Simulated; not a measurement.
Trial structure: [TiCl4]+, multiplicity 4.

```xyz
5

Ti    -0.0021    -0.0067    -0.0056
Cl     1.6875    -0.5228    -1.1380
Cl     0.5738     0.4761     1.9919
Cl    -0.9244     1.6549    -0.8851
Cl    -1.3349    -1.6016     0.0369
```
Charge +1, spin multiplicity 4.

Level of theory: PBE0/def2-TZVP, unrestricted as run.

After 11 energy evaluations the energy has fallen by 192.4 kJ/mol and the intended bonds are there, in a shape that is four-coordinate with largest angles of 131° and 131°, with two short Cl···Cl contacts of 2.67 Å. The end point (D2d): minimum.

Final geometry:
```xyz
5

Ti     0.0000    -0.0003    -0.0002
Cl     1.6076     0.0218    -1.6369
Cl     0.1614    -0.0602     2.2876
Cl    -0.4342     1.7264    -1.4473
Cl    -1.3348    -1.6878     0.7969
```

At this level the state lies 226.0 kJ/mol above the end found at multiplicity 2. At the end point <S²> = 3.77. Bonds are judged by distance (1.2 times the sum of covalent radii, 1.32 for bridging hydrogen, 1.5 where pieces are held stiffly; atoms across a flat four-ring of two O, N, S or halogen bridges, and doubly bridged s-block atoms, are not joined).
